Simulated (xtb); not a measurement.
xtb was given this input:
```
$ xtb mol.xyz --gfn 2 --opt --json

# file mol.xyz
3

Se     0.00725910     0.08532235     0.73917227
Cl     0.90621757     1.29085146    -0.68058922
Cl    -1.02404964    -1.24627350    -0.69104259
```

Problem. Estimate the total energy at the end of the optimisation that GFN2-xTB run with xtb 6.7.1 returns for this input.

Solution. -12.3221 Eh

Problem. Predict the HOMO-LUMO gap from GFN2-xTB.

Solution. 2.83 eV

Problem. What is the computed dipole moment (GFN2-xTB)?

Solution. 0.03 D
